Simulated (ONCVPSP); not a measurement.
nobelium, ONCV: configuration errors across variants

| Property | Result |
| --- | --- |
| Element | nobelium |
| Generator | ONCVPSP 4.0.1 |
| Type | optimised norm-conserving Vanderbilt (ONCV) |
| Functional | PBE |
| Relativity | scalar-relativistic |
| Frozen core | [Xe] 4f14 5d10 |
| Valence charge | 24 |
| Reference configuration | 5f14 6s2 6p6 7s0.5 (charge +1.5) |
| Partial waves | 6s+7s: rc 1.70 bohr, ncon 4, nbas 7, qcut 5.8 1/bohr, 2 projectors; 6p: rc 2.35 bohr, ncon 3, nbas 7, qcut 5.7 1/bohr, 2 projectors, debl 1 Ha; d scattering state at 0.46 Ha: rc 2.00 bohr, ncon 4, nbas 9, qcut 4.3 1/bohr, 2 projectors, debl 1.9 Ha; 5f: rc 0.95 bohr, ncon 4, nbas 7, qcut 13.5 1/bohr, 1 projector |
| Local potential | polynomial inside 0.95 bohr (lpopt 5, dvloc0 0 Ha) |
| Core correction | Teter function, fcfact 2.25, rcfact 1.7 |

In the p channel the program set the typed energies aside and used -1.345, 0.250 Ha. In the d channel the program set the typed energies aside and used 0.050, 1.950 Ha.

All-electron excitation energies from the reference (eV): (1) 5f14 6s2 6p6 7s2 -12.552; (2) 5f14 6s2 6p6 7s1 -5.668; (3) 5f14 6s2 6p6 7s0 7.273; (4) 5f14 6s2 6p6 6d1 7s1 -8.686.

A true bound ghost makes a file unfit for plane-wave use even where its test errors are small: the radial tests pick states by their node count and pass the ghost by.

Errors AE − PS in meV (a dash: test not solved or not reliable):

| change | (1) | (2) | (3) | (4) | bound ghosts | GHOST(+) flags above zero |
| --- | --- | --- | --- | --- | --- | --- |
| base | +8.6 | +4.0 | -5.3 | +2.7 | s, p | d |
| core correction Teter function, fcfact 2.25, rcfact 1.02 | +9.8 | +4.2 | -5.0 | +3.9 | s, p | d |
| core correction Teter function, fcfact 2.25, rcfact 1.36 | +9.7 | +4.2 | -5.0 | +3.8 | s, p | d |
| core correction Teter function, fcfact 2.25, rcfact 1.48 | +9.6 | +4.2 | -5.0 | +3.7 | s, p | d |
| core correction Teter function, fcfact 2.25, rcfact 1.66 | +8.9 | +4.1 | -5.2 | +3.1 | s, p | d |
| core correction Teter function, fcfact 2.25, rcfact 1.86 | +5.2 | +3.3 | -6.4 | -0.3 | s, p | d |
| core correction Teter function, fcfact 2.25, rcfact 2.06 | -9.7 | +0.4 | -11 | -12 | s, p | d |

(1) Give the same row for: core correction Teter function, fcfact 2.25, rcfact 1.14.

## Answers

(1) +9.8, +4.2, -5.0, +3.9; bound ghosts: s, p; GHOST(+) flags above zero: d.

Run times: 8 timed runs behind this took 5.6 to 5.9 s of wall time each (median 5.8 s), on one thread (processor not recorded).
